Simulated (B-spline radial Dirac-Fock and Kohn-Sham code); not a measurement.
Level of theory: relaxed Dirac-Fock hole states (ΔSCF) with Breit and QED corrections and a finite nucleus; a radial B-spline solver. The model has no electron correlation.

Q: An atom or ion in its tabulated ground configuration has these computed binding energies (the last is its least bound level). Which is it?

```tsv
level	binding energy (eV)
1s	20209.6
3s	707.3
3p1/2	612.7
3p3/2	594.7
3d5/2	426.5
4s	235.4
4p	205.8
```

A: Mo¹⁰⁺: Z = 42 with 32 electrons, [Ar] 3d10 4s2 4p2. The hydrogen-like estimate √(E/Ry) = 38.5 for the K level lies 3.5 below Z (screening lowers it, relativity raises it); the outermost level, at 205.8 eV, fixes the charge.

Q: An atom or ion in its tabulated ground configuration has these computed binding energies (the last is its least bound level). Which is it?

```
level  binding energy (eV)
   1s             106746.4
3p1/2               7204.4
3p3/2               6478.5
3d3/2               5965.8
   4s               3550.9
4p1/2               3394.2
4p3/2               3155.7
```

A: Ra⁵²⁺: Z = 88 with 36 electrons, [Ar] 3d10 4s2 4p6. The hydrogen-like estimate √(E/Ry) = 88.6 for the K level lies 0.6 above Z (screening lowers it, relativity raises it); the outermost level, at 3155.7 eV, fixes the charge.

Q: An atom or ion in its tabulated ground configuration has these computed binding energies (the last is its least bound level). Which is it?

```
level  binding energy (eV)
2p3/2              13878.4
3p3/2               3631.5
3d3/2               3139.4
3d5/2               3030.9
4d3/2                902.6
4f7/2                589.9
   5p                484.4
```

A: Bi¹⁹⁺: Z = 83 with 64 electrons, [Kr] 4d10 4f14 5s2 5p2.

Q: An atom or ion in its tabulated ground configuration has these computed binding energies (the last is its least bound level). Which is it?

```
level  binding energy (eV)
   1s             156683.0
   2s              38568.7
   2p              33633.0
```

A: Md⁹²⁺: Z = 101 with 9 electrons, [He] 2s2 2p5. The hydrogen-like estimate √(E/Ry) = 107.3 for the K level lies 6.3 above Z (screening lowers it, relativity raises it); the outermost level, at 33633.0 eV, fixes the charge.
